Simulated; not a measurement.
Values are calculated unless marked as measured or tabulated.
Rf2+, 102 electrons, occupied as [Rn] 5f14 7s2. Level of theory: Dirac Kohn-Sham, PBE, spin-unpolarised, spherical densities, point nucleus (a radial shooting solver on a logarithmic mesh with Libxc functionals).

Unscreened Slater integrals over Kohn-Sham orbitals (eV). Large and small components are both included.

\begin{tabular}{lr}
integral & value \\ \hline
F0(7s1/2,7s1/2) & 8.6584 \\
F0(7s1/2,5f7/2) & 10.933 \\
G3(7s1/2,5f7/2) & 0.59195 \\
F0(7s1/2,5f5/2) & 10.961 \\
G3(7s1/2,5f5/2) & 0.56143 \\
F0(7s1/2,6p3/2) & 10.380 \\
G1(7s1/2,6p3/2) & 1.5439 \\
F0(5f7/2,5f7/2) & 25.969 \\
F2(5f7/2,5f7/2) & 12.925 \\
F4(5f7/2,5f7/2) & 8.4732 \\
F6(5f7/2,5f7/2) & 6.2373 \\
F0(5f7/2,5f5/2) & 26.348 \\
F2(5f7/2,5f5/2) & 13.121 \\
F4(5f7/2,5f5/2) & 8.6068 \\
G2(5f7/2,5f5/2) & 13.093 \\
G4(5f7/2,5f5/2) & 8.5920 \\
G6(5f7/2,5f5/2) & 6.3279 \\
F0(5f7/2,6p3/2) & 18.837 \\
F2(5f7/2,6p3/2) & 7.6995 \\
G2(5f7/2,6p3/2) & 4.3590 \\
G4(5f7/2,6p3/2) & 3.3071 \\
F0(5f5/2,5f5/2) & 26.744 \\
F2(5f5/2,5f5/2) & 13.338 \\
F4(5f5/2,5f5/2) & 8.7583 \\
F0(5f5/2,6p3/2) & 18.963 \\
F2(5f5/2,6p3/2) & 7.5854 \\
G2(5f5/2,6p3/2) & 4.1036 \\
G4(5f5/2,6p3/2) & 3.1433 \\
F0(6p3/2,6p3/2) & 16.170 \\
F2(6p3/2,6p3/2) & 8.8473 \\
\end{tabular}

Cost: the run behind this took 0.23 s on one thread of Intel Xeon Platinum 8559C. The host was shared with other jobs.
